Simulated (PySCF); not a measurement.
**Shieldings and the share of exact exchange**

Molecule: `BN(C)C`, C₂H₈BN.

Molfile (atoms numbered from 1):
```
C2H8BN
     RDKit          3D

 12 11  0  0  0  0  0  0  0  0999 V2000
   -0.5366    1.2132   -0.1296 B   0  0  0  0  0  0  0  0  0  0  0  0
    0.2053    0.1991   -0.7269 N   0  0  0  0  0  0  0  0  0  0  0  0
    1.6466    0.1280   -0.6589 C   0  0  0  0  0  0  0  0  0  0  0  0
   -0.3923   -0.8844   -1.4722 C   0  0  0  0  0  0  0  0  0  0  0  0
   -1.7422    1.1983   -0.2329 H   0  0  0  0  0  0  0  0  0  0  0  0
    0.0427    2.0841    0.4787 H   0  0  0  0  0  0  0  0  0  0  0  0
    1.9768   -0.8117   -0.1808 H   0  0  0  0  0  0  0  0  0  0  0  0
    2.0380    0.9715   -0.0775 H   0  0  0  0  0  0  0  0  0  0  0  0
    2.0954    0.1583   -1.6678 H   0  0  0  0  0  0  0  0  0  0  0  0
   -1.4836   -0.7766   -1.4832 H   0  0  0  0  0  0  0  0  0  0  0  0
   -0.0295   -0.8977   -2.5153 H   0  0  0  0  0  0  0  0  0  0  0  0
   -0.1397   -1.8621   -1.0240 H   0  0  0  0  0  0  0  0  0  0  0  0
  1  2  1  0
  2  3  1  0
  2  4  1  0
  1  5  1  0
  1  6  1  0
  3  7  1  0
  3  8  1  0
  3  9  1  0
  4 10  1  0
  4 11  1  0
  4 12  1  0
M  END
```

GIAO shieldings (ppm, equivalent atoms averaged) in PySCF on the PBE0-D3(BJ)/def2-SVP geometry, basis pcSseg-2, gas phase, non-relativistic:

| functional | exact exchange (%) | σ(B1) | σ(N2) | σ(C3/C4) |
| --- | --- | --- | --- | --- |
| BLYP | 0 | 53.3 | 99.5 | 125.8 |
| BP86 | 0 | 55.6 | 105.1 | 130.0 |
| PBE | 0 | 54.8 | 104.4 | 130.3 |
| B3LYP | 20 | 56.5 | 110.6 | 131.3 |
| mPW1PW91 | 25 | 59.0 | 118.0 | 136.1 |
| BHandHLYP | 50 | 61.7 | 126.0 | 138.3 |
| HF | 100 | 72.5 | 150.7 | 148.8 |

Question: Fit each shielding as a line in the percentage of exact exchange.

Answer: σ(B1) = 54.2 + 0.18 x (rms 1.0 ppm); σ(N2) = 103.1 + 0.48 x (rms 2.2 ppm); σ(C3/C4) = 128.8 + 0.20 x (rms 1.7 ppm). The functionals also differ in their semilocal parts, which the line can't hold; Hartree–Fock has no correlation at all.

Question: What does the line predict for PBE0 (25 %), and what does the run give?

Answer: σ(B1): 58.7 predicted, 58.9 computed; σ(N2): 115.1 predicted, 118.0 computed; σ(C3/C4): 133.8 predicted, 136.6 computed ppm.

Timing: 8 timed runs behind this (inputs of 12 atoms) took 17 to 41 s of wall time each (median 34 s), on one thread of Arm Neoverse V1 or Intel Xeon at 2.7 GHz. Among them: HF/pcSseg-2 NMR shielding, 17 s; mPW1PW91/pcSseg-2 NMR shielding, 28 s; BHandHLYP/pcSseg-2 NMR shielding, 32 s; B3LYP/pcSseg-2 NMR shielding, 36 s; BP86/pcSseg-2 NMR shielding, 38 s; PBE/pcSseg-2 NMR shielding, 41 s. The times give a sense of scale, and aren't a controlled comparison. The hosts were shared with other jobs.
